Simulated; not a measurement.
Values are calculated unless marked as measured or tabulated.
The iridium ion Ir2+, configuration [Xe] 4f14 5d7 (the NIST ground configuration).

Level of theory: Dirac Kohn-Sham, B86b exchange with PBE correlation, spin-unpolarised, spherical densities, point nucleus; open shells fill j = l - 1/2 first (a radial shooting solver on a logarithmic mesh with Libxc functionals).

Energy parts (Ry):
total: -35716.7825
kinetic: 40717.2667
electron-nucleus: -89559.6530
Hartree: 13825.1912
exchange-correlation: -699.5874

Orbitals (lengths in bohr, moments of r in powers of bohr; r(90%) holds 90 % of the orbital's charge):
| orbital | occ. | eigenvalue (Ry) | <1/r> | r(90%) | small-component weight |
|---|---|---|---|---|---|
| 1s1/2 | 2 | -5589.199 | 92.27 | 0.0318 | 8.51e-02 |
| 2s1/2 | 2 | -978.0198 | 22.58 | 0.114 | 1.94e-02 |
| 2p1/2 | 2 | -936.7882 | 22.53 | 0.100 | 1.95e-02 |
| 2p3/2 | 4 | -817.1262 | 18.59 | 0.111 | 1.74e-02 |
| 3s1/2 | 2 | -229.7100 | 8.288 | 0.279 | 6.44e-03 |
| 3p1/2 | 2 | -211.2668 | 8.199 | 0.271 | 6.39e-03 |
| 3p3/2 | 4 | -185.0651 | 7.175 | 0.292 | 5.79e-03 |
| 3d3/2 | 4 | -154.3278 | 7.071 | 0.265 | 5.68e-03 |
| 3d5/2 | 6 | -148.6674 | 6.835 | 0.271 | 5.52e-03 |
| 4s1/2 | 2 | -50.01069 | 3.496 | 0.608 | 2.16e-03 |
| 4p1/2 | 2 | -42.23217 | 3.385 | 0.620 | 2.06e-03 |
| 4p3/2 | 4 | -36.03643 | 3.030 | 0.668 | 1.84e-03 |
| 4d3/2 | 4 | -23.30179 | 2.822 | 0.706 | 1.64e-03 |
| 4d5/2 | 6 | -22.15195 | 2.739 | 0.722 | 1.58e-03 |
| 4f5/2 | 6 | -5.96127 | 2.333 | 0.863 | 1.19e-03 |
| 4f7/2 | 8 | -5.73205 | 2.300 | 0.876 | 1.17e-03 |
| 5s1/2 | 2 | -8.46488 | 1.391 | 1.40 | 5.18e-04 |
| 5p1/2 | 2 | -6.02796 | 1.262 | 1.55 | 4.37e-04 |
| 5p3/2 | 4 | -5.03261 | 1.134 | 1.69 | 3.71e-04 |
| 5d3/2 | 4 | -1.84165 | 0.8183 | 2.46 | 1.98e-04 |
| 5d5/2 | 3 | -1.74545 | 0.7887 | 2.55 | 1.86e-04 |
| 6s1/2 | 0 | -1.57524 | 0.4974 | 3.70 | 8.00e-05 |
| 6p1/2 | 0 | -1.10392 | 0.4115 | 4.46 | 5.52e-05 |
| 6p3/2 | 0 | -1.00249 | 0.3778 | 4.81 | 4.79e-05 |

The highest occupied level is 5d5/2 at -23.748 eV. For comparison, the ionisation energy in NIST's Atomic Spectra Database is 28 eV (theoretical). In exact Kohn-Sham theory the highest level is minus the ionisation energy, but local and semilocal functionals leave it too shallow, through self-interaction and a potential that decays too fast; potentials with the right tail come closer. The density falls to 0.001 e/bohr^3 at r = 3.61 bohr.

Beside tabulated values, note that spin-unpolarised runs miss the spin-polarisation part of the exchange energy of open shells.

The run behind this took 0.26 s of wall time on one thread (processor not recorded).
